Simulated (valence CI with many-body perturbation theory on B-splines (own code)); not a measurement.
## Level structure of Bk LXV

Computed by valence CI with perturbative core correlation (CI+MBPT): five valence electrons over a frozen Dirac-Fock core [Ar] 3d10, a basis of 11 s, 11 p, 10 d, 8 f, 5 g, 2 h functions for each j, with the one-electron correlation potential Σ1 (screened to all orders), the two-electron term Σ2, the three-electron term Σ3, Breit, model QED; selected single and double excitations, second order for the rest, scaled by the run's own slope (own B-spline code, finite nucleus).

The last digits are not significant, and no measured levels were compared; by estimate large intervals hold to a few tenths of a per cent, small ones and those within an open d or f shell to about a per cent. Among the levels kept, up to 2100 cm⁻¹ of a level comes from second order outside the variational space, and about a tenth of that is noise between levels of different J, which matters for small intervals.

Levels 136 to 167 of 167, with energies above the lowest level, (4s^2 4p1/2^2 4p3/2) J=3/2. "Leading %" is the weight of the configuration and term that name the level; weights of strongly mixed levels are sums over their largest components and can fall short. In the jj column 3d3/2^4 stands for four electrons in 3d with j = 3/2.

```tsv
No.	Configuration	Term	J	E (eV)	Leading %	Second component	g	Leading jj
136	4s4p³4d	²G°	7/2	1248.0	62	10 % 4s4p³4d ⁴D°	1.035	4s 4p1/2 4p3/2^2 4d3/2 (97 %)
137	4s4p³4d	²F°	5/2	1248.3	32	24 % 4s4p³4d ²D°	1.014	4s 4p1/2 4p3/2^2 4d3/2 (97 %)
138	4s4p²4d²	²D	3/2	1253.9	25	15 % 4s4p²4d² ⁴F	1.050	4s 4p1/2^2 4d5/2^2 (93 %)
139	4s4p²4d²	²F	7/2	1254.7	23	9 % 4s4p²4d² ²G	1.075	4s 4p1/2^2 4d5/2^2 (87 %)
140	4s²4p4d4f	²P	1/2	1259.5	28	18 % 4s²4p4d4f ⁴D	1.225	4s^2 4p1/2 4d3/2 4f5/2 (70 %)
141	4s4p²4d²	⁴P	1/2	1260.1	21	14 % 4s4p²4d² ²S	1.672	4s 4p1/2^2 4d5/2^2 (70 %)
142	4s²4p4d4f	²G	7/2	1262.1	32	30 % 4s²4p4d4f ⁴H	0.882	4s^2 4p1/2 4d3/2 4f5/2 (81 %)
143	4s4p³4d	²P°	1/2	1263.1	46	30 % 4s4p³4d ⁴D°	0.726	4s 4p1/2 4p3/2^2 4d3/2 (96 %)
144	4s²4p4d4f	²H	9/2	1264.2	26	23 % 4s²4p4d4f ⁴H	1.016	4s^2 4p1/2 4d3/2 4f7/2 (97 %)
145	4s4p³4d	²P°	3/2	1264.5	30	21 % 4s4p³4d ⁴D°	1.253	4s 4p1/2 4p3/2^2 4d3/2 (92 %)
146	4s²4p4d4f	²G	7/2	1266.3	24	22 % 4s²4p4d4f ⁴G	1.036	4s^2 4p1/2 4d3/2 4f7/2 (84 %)
147	4s4p³4d	²F°	5/2	1267.6	32	16 % 4s4p³4d ²D°	1.040	4s 4p1/2 4p3/2^2 4d3/2 (90 %)
148	4s²4p4d4f	⁴F	5/2	1268.3	23	18 % 4s²4p4d4f ⁴D	1.065	4s^2 4p1/2 4d3/2 4f7/2 (74 %)
149	4s4p³4d	²P°	1/2	1269.5	35	17 % 4s4p³4d ²S°	1.053	4s 4p1/2 4p3/2^2 4d3/2 (92 %)
150	4s²4p4d4f	⁴I	11/2	1270.4	36	26 % 4s²4p4d4f ²I	1.001	4s^2 4p1/2 4d3/2 4f7/2 (95 %)
151	4s4p³4d	²D°	3/2	1270.8	20	11 % 4s4p³4d ⁴D°	1.099	4s 4p1/2 4p3/2^2 4d3/2 (81 %)
152	4s²4p4d4f	²D	3/2	1272.4	34	20 % 4s²4p4d4f ⁴F	0.984	4s^2 4p1/2 4d3/2 4f5/2 (73 %)
153	4s²4p4d4f	²F	5/2	1272.9	30	17 % 4s²4p4d4f ⁴G	0.943	4s^2 4p1/2 4d3/2 4f5/2 (72 %)
154	4s²4p4d4f	⁴P	3/2	1273.5	23	17 % 4s²4p4d4f ⁴D	1.264	4s^2 4p1/2 4d3/2 4f7/2 (76 %)
155	4s4p³4d	⁶D°	9/2	1285.2	47	24 % 4s4p³4d ⁴G°	1.369	4s 4p1/2 4p3/2^2 4d5/2 (98 %)
156	4s4p³4d	⁴D°	7/2	1288.1	49	22 % 4s4p³4d ⁶D°	1.375	4s 4p1/2 4p3/2^2 4d5/2 (97 %)
157	4s²4p4d4f	²F	7/2	1293.5	33	14 % 4s²4p4d4f ⁴G	1.111	4s^2 4p1/2 4d3/2 4f7/2 (92 %)
158	4s²4p4d4f	²G	9/2	1294.8	28	20 % 4s²4p4d4f ⁴H	1.073	4s^2 4p1/2 4d3/2 4f7/2 (88 %)
159	4s²4p4d4f	²D	5/2	1300.1	32	18 % 4s²4p4d4f ⁴D	1.210	4s^2 4p1/2 4d3/2 4f7/2 (92 %)
160	4s4p³4d	⁴G°	11/2	1301.3	98		1.261	4s 4p1/2 4p3/2^2 4d5/2 (98 %)
161	4s4p³4d	⁴F°	9/2	1302.5	61	31 % 4s4p³4d ²G°	1.252	4s 4p1/2 4p3/2^2 4d5/2 (96 %)
162	4s4p³4d	⁴D°	1/2	1304.9	40	25 % 4s4p³4d ²P°	0.973	4s 4p1/2 4p3/2^2 4d5/2 (94 %)
163	4s4p³4d	⁴D°	5/2	1312.3	38	23 % 4s4p³4d ⁴P°	1.341	4s 4p1/2 4p3/2^2 4d5/2 (96 %)
164	4s4p³4d	⁴D°	3/2	1317.3	31	19 % 4s4p³4d ²D°	1.204	4s 4p1/2 4p3/2^2 4d5/2 (96 %)
165	4s4p³4d	²S°	1/2	1317.4	42	32 % 4s4p³4d ²P°	1.490	4s 4p1/2 4p3/2^2 4d5/2 (91 %)
166	4s4p³4d	²F°	7/2	1319.5	45	21 % 4s4p³4d ²G°	1.132	4s 4p1/2 4p3/2^2 4d5/2 (92 %)
167	4s4p³4d	⁴D°	5/2	1320.9	32	18 % 4s4p³4d ⁴P°	1.290	4s 4p1/2 4p3/2^2 4d5/2 (94 %)
```

Where two levels of one J and parity lie close, their mixing, g and order are uncertain.

Timing: the calculation behind this needed 4.8 min of wall time on one thread of Arm Neoverse V1. The host was shared with other jobs.
